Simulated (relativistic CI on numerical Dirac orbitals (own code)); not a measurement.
## Bk¹²⁺: computed level list

Calculated at this level of theory: Dirac-Coulomb-Breit CI, orbitals from a KLI potential per configuration, model QED, unscaled Slater integrals (own radial code, finite nucleus).

CI space (outside the closed core [Xe] 4f14 5d10): 5f³6s²6p², 5f⁵6s², 5f⁴6s²6p, 5f²6s²6p³, 5f³6s6p³, 5f³6s²6p6d, 5f²6s6p⁴, 5f6s²6p³6d, 5f6s²6p³7s, 5f⁴6s²7s, 5f⁴6s²7p, 5f³6s²7s², 5f6s²6p⁴, 6s²6p⁵, 5f6s6p⁵, 5f³6p⁴, 5f²6p⁵, 5f6s²6p³7p, 6s²6p⁴7p, 5f6s6p⁴7p, 5f6s²6p³6f, 6s²6p⁴6f, 5f6s6p⁴6f, 5f6s²6p²7s², 6s²6p³7s², 5f6s6p³7s², 5f6s²6p6d7s², 5f²6s²6p7s², 5f²6s²6d7s². Double excitations out of closed p, d and f shells are left out; levels of such configurations are missing from the list, as are those of other unlisted configurations, and high levels can miss mixing partners.

```
No.    Configuration  Term     J  E (cm⁻¹)   %  Next component (%)  Lifetime (s)
  1  5f³(4I°)6p²(1S)   ⁴I°   9/2       0.0  38              25 ⁶K°              
  2  5f³(4I°)6p²(1S)   ⁴I°  11/2   15525.5  30              22 ⁶K°      6.76e-03
  3  5f³(4F°)6p²(1S)   ⁴F°   3/2   16001.2  36              19 ²D°              
  4  5f³(4G°)6p²(1S)   ⁴G°   5/2   24516.4  26              17 ⁴F°      1.62e-01
  5  5f³(2G°)6p²(1S)   ²G°   9/2   26239.2  17              17 ²H°      7.36e-03
  6  5f³(4I°)6p²(1S)   ⁴I°  13/2   27424.7  24              14 ⁶I°      1.43e-02
  7  5f³(4F°)6p²(1S)   ⁴F°   5/2   30476.3  20              20 ⁴G°      1.79e-02
  8  5f³(4S°)6p²(3P)   ⁶P°   3/2   31289.4  20              17 ⁴P°      1.87e-02
  9  5f³(2G°)6p²(1S)   ²G°   7/2   31381.5  19              15 ⁴F°      4.78e-02
 10  5f³(4I°)6p²(1S)   ⁴I°  15/2   36286.9  29              18 ²K°      5.97e-02
 11  5f³(4G°)6p²(1S)   ⁴G°   7/2   36580.6  28              18 ⁶H°      1.39e-02
 12  5f³(4F°)6p²(1S)   ⁴F°   9/2   43105.0  21              12 ⁴G°      1.18e-02
 13  5f³(2D°)6p²(3P)   ⁴F°   3/2   43107.7  17              16 ⁴D°      1.37e-02
 14  5f³(2P°)6p²(3P)   ⁴D°   1/2   43120.8  41              25 ²P°      1.19e-02
 15  5f³(2H°)6p²(1S)   ²H°  11/2   43490.1  21              20 ⁴G°      1.37e-02
 16  5f³(2K°)6p²(1S)   ²K°  13/2   44645.5  28              23 ⁴L°      3.86e-03
 17  5f³(4D°)6p²(1S)   ⁴D°   5/2   45538.7  19              16 ²D°      9.17e-03
 18  5f³(2G°)6p²(1S)   ²G°   7/2   48819.3  19              16 ⁴H°      5.07e-03
 19  5f³(4G°)6p²(1S)   ⁴G°   9/2   48964.9  20              11 ⁶G°      4.89e-03
 20  5f³(2L°)6p²(1S)   ²L°  15/2   51597.5  21              16 ⁴M°      6.54e-03
 21  5f³(2D°)6p²(1S)   ²D°   3/2   53397.3  19              16 ⁴F°      5.82e-03
 22  5f³(2H°)6p²(1S)   ²H°  11/2   53476.1  26              21 ²I°      8.77e-03
 23  5f³(2D°)6p²(1S)   ²D°   5/2   56676.9  25              19 ⁴D°      5.85e-03
 24  5f³(4G°)6p²(1S)   ⁴G°  11/2   60212.5  23              13 ²H°      8.78e-03
 25  5f³(2P°)6p²(3P)   ⁴D°   1/2   60382.6  40              26 ²P°      1.01e-02
 26  5f³(2H°)6p²(1S)   ²H°   9/2   60417.1  24              17 ⁴I°      5.79e-03
 27  5f³(4D°)6p²(1S)   ⁴D°   7/2   63376.1  31              15 ⁶P°      1.02e-02
 28  5f³(2D°)6p²(1S)   ²D°   3/2   63872.8  20              20 ⁴F°      3.45e-03
 29  5f³(2I°)6p²(1S)   ²I°  13/2   65173.8  31              19 ⁴H°      1.14e-02
 30  5f³(2L°)6p²(1S)   ²L°  17/2   69076.5  33              23 ⁴K°      1.08e-02
 31  5f³(2F°)6p²(1S)   ²F°   5/2   69368.2  20              17 ⁴G°      2.64e-03
 32  5f³(2G°)6p²(1S)   ²G°   9/2   69398.2  20              16 ²H°      3.65e-03
 33  5f²(3H)6p³(2P°)   ⁴H°   7/2   69826.7  32              24 ²G°      1.91e-02
 34  5f³(2K°)6p²(1S)   ²K°  15/2   70240.1  22              20 ²L°      3.21e-03
 35  5f²(3H)6p³(2P°)   ⁴H°   9/2   72622.7  24              24 ⁴I°      1.74e-02
 36  5f³(2D°)6p²(1S)   ²D°   3/2   76499.4  22              18 ⁴F°      3.39e-03
 37  5f²(3H)6p³(2P°)   ⁴G°   5/2   78134.4  39              22 ⁶H°      1.23e-02
 38  5f³(2H°)6p²(1S)   ²H°  11/2   79436.2  23              18 ⁴G°      3.11e-03
 39  5f²(3F)6p³(2P°)   ⁴F°   3/2   79737.2  31              21 ²D°      4.29e-03
 40  5f²(3H)6p³(2P°)   ⁴I°  11/2   79767.2  21              19 ⁴H°      1.56e-02
 41  5f³(2F°)6p²(1S)   ²F°   7/2   81449.2  18              17 ²G°      5.18e-03
 42  5f²(3F)6p³(2P°)   ⁴D°   1/2   81804.3  48              23 ⁶F°      5.66e-03
 43  5f³(2F°)6p²(3P)   ²G°   7/2   83122.2  20              19 ²F°      5.48e-03
 44  5f³(2G°)6p²(1S)   ²G°   9/2   84574.2  27              17 ²H°      4.94e-03
 45  5f³(2D°)6p²(3P)   ²F°   5/2   84701.0  18              17 ²D°      2.99e-03
 46  5f²(3F)6p³(2P°)   ⁴F°   5/2   86529.5  27              15 ⁶F°      6.14e-03
 47  5f²(3H)6p³(2P°)   ²H°   9/2   89406.9  23              21 ⁴G°      4.78e-03
 48  5f²(3H)6p³(2P°)   ⁴G°   7/2   89562.0  14              12 ²F°      7.06e-03
 49  5f²(1G)6p³(2P°)   ²H°  11/2   90795.3  32              18 ⁴G°      7.73e-03
 50  5f²(3H)6p³(2P°)   ⁴I°  13/2   91711.9  31              25 ⁶H°      5.61e-03
 51  5f²(3H)6p³(2P°)   ⁴G°   7/2   94651.8  24              21 ⁴F°      5.16e-03
 52  5f²(3F)6p³(2P°)   ⁴D°   3/2   96364.7  37              16 ⁴F°      5.41e-03
 53  5f²(3F)6p³(2P°)   ⁴G°   9/2   97759.4  24              14 ⁶F°      4.28e-03
 54  5f²(3F)6p³(2P°)   ⁴G°  11/2   99170.5  19              18 ²I°      4.12e-03
 55  5f²(1G)6p³(2P°)   ²F°   5/2  100330.3  20              16 ²D°      7.59e-03
 56        5f²6s²6p³   ²G°   7/2  100760.1  18              18 ²F°      4.40e-03
 57        5f⁴(5I)6p   ⁶K°   9/2  102350.4  53              30 ⁴I°      3.39e-03
 58  5f²(3H)6p³(2P°)   ⁴I°  15/2  104184.2  43              28 ⁶H°      9.72e-03
 59  5f²(1G)6p³(2P°)   ²G°   9/2  104607.1  27              22 ⁴G°      5.79e-03
 60  5f²(3F)6p³(2P°)   ²F°   5/2  104805.3  33              16 ⁴F°      3.77e-03
 61  5f²(3P)6p³(2D°)   ⁴P°   1/2  105177.2  41              19 ²P°      2.02e-03
 62  5f²(3F)6p³(2P°)   ⁴G°  11/2  106913.0  28              25 ²H°      4.43e-03
 63  5f²(1D)6p³(2P°)   ²F°   7/2  108431.6  17              14 ²G°      2.68e-03
 64  5f²(3P)6p³(2P°)   ⁴P°   3/2  108472.9  25              20 ⁶P°      3.30e-03
 65  5f²(3F)6p³(2P°)   ⁴F°   9/2  111896.1  26              25 ²G°      3.39e-03
 66  5f³(2F°)6p²(1S)   ²F°   7/2  112217.5  22              12 ⁴D°      2.24e-03
 67  5f²(3H)6p³(4S°)   ⁴H°  13/2  113355.7  34              27 ²I°      6.49e-03
 68        5f⁴(5I)6p   ⁶K°  11/2  113678.6  55              18 ⁴I°      4.72e-03
 69  5f³(2F°)6p²(1S)   ²F°   5/2  114017.2  16              14 ⁴G°      2.71e-03
 70        5f⁴(5I)6p   ⁴H°   7/2  114332.8  19              12 ⁶I°      1.97e-03
```

Energies count from the lowest computed level; ° marks odd parity; lifetimes are radiative, by E1, M1, E2, M2, E3 decay to levels of this space only; some are left blank where a channel outside the calculation adds to the decay or the decay crosses a small, uncertain gap. Percentages are summed over parent terms; the parents shown are those of the largest component, closed shells are left out there.

The mean weight of the leading LS term, summed over parents, in these 70 levels is 27 %, and that of the leading jj configuration (from the same eigenvectors) 71 %, so jj coupling describes them better and the LS labels are nominal.

At this charge transitions that keep the count of f electrons are usually good to a few per cent. Terms inside the open d or f shell come out 10 to 20 % too wide with unscaled integrals. Levels and lines within the n = 5 or 6 shells can be off by up to 10 % or somewhat more, and those that change n by about 2 %, since core polarisation is missing. Levels that differ in their count of f electrons can be misplaced by several ten thousand cm⁻¹, since the correlation energy of f electrons is missing or only estimated; rates across such gaps can be off by orders of magnitude.

LS names give the leading component of a level, which can be under half, so a name can repeat, a term be missing and a line seem to break the LS rules.

Timing: the run behind this took 15 s of wall time on one thread of Intel Xeon Platinum 8375C (Ice Lake). The host was shared with other jobs, which can slow a run.
